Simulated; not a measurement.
Nb, configuration [Kr] 4d4 5s1. Method: scalar-relativistic Kohn-Sham, PBE, spin-polarised, spherical densities, point nucleus; open shells are filled with parallel spins first (spin-orbit coupling, left out, can overturn this in heavy ions); computed with a radial shooting solver on a logarithmic mesh with Libxc functionals.

Normalised radial functions P(r) = r R(r), r in bohr:

| r | 4p up | 5s up | 5p up |
|---|---|---|---|
| 0.006524 | 0.0125 | 0.0448 | 0.0028 |
| 0.008842 | 0.0213 | 0.0538 | 0.0047 |
| 0.01198 | 0.0358 | 0.0616 | 0.0080 |
| 0.01624 | 0.0590 | 0.0660 | 0.0132 |
| 0.02201 | 0.0945 | 0.0630 | 0.0211 |
| 0.02983 | 0.1451 | 0.0481 | 0.0324 |
| 0.04043 | 0.2098 | 0.0172 | 0.0468 |
| 0.05479 | 0.2779 | -0.0288 | 0.0619 |
| 0.07426 | 0.3223 | -0.0793 | 0.0717 |
| 0.1006 | 0.2970 | -0.1095 | 0.0659 |
| 0.1364 | 0.1540 | -0.0872 | 0.0337 |
| 0.1863 | -0.1182 | 0.0049 | -0.0272 |
| 0.2525 | -0.4026 | 0.1214 | -0.0901 |
| 0.3422 | -0.5046 | 0.1683 | -0.1105 |
| 0.4638 | -0.2586 | 0.0679 | -0.0509 |
| 0.6286 | 0.2780 | -0.1365 | 0.0719 |
| 0.852 | 0.8011 | -0.2734 | 0.1772 |
| 1.155 | 0.9874 | -0.1831 | 0.1716 |
| 1.565 | 0.7777 | 0.1176 | 0.0265 |
| 2.121 | 0.4155 | 0.4372 | -0.1927 |
| 2.874 | 0.1482 | 0.5895 | -0.3849 |
| 3.895 | 0.0326 | 0.5187 | -0.4690 |
| 5.279 | 0.0038 | 0.3186 | -0.4239 |
| 7.155 | 0.0002 | 0.1366 | -0.2988 |
| 9.697 | 0.0000 | 0.0369 | -0.1532 |
| 13.14 | 0.0000 | 0.0054 | -0.0528 |
| 17.81 | 0.0000 | 0.0004 | -0.0117 |

4p up: eigenvalue -34.952 eV, 2 radial nodes at r = 0.165, 0.543 bohr, <r> = 1.31 bohr, 90 % of the charge inside 1.95 bohr. 5s up: eigenvalue -4.478 eV, 4 radial nodes at r = 0.0458, 0.184, 0.517, 1.41 bohr, <r> = 3.61 bohr, 90 % of the charge inside 5.40 bohr. 5p up (empty): eigenvalue -1.360 eV, 3 radial nodes at r = 0.164, 0.532, 1.63 bohr, <r> = 5.20 bohr, 90 % of the charge inside 8.08 bohr.

Cost: the calculation behind this took 0.3 s of wall time on one thread (processor not recorded).
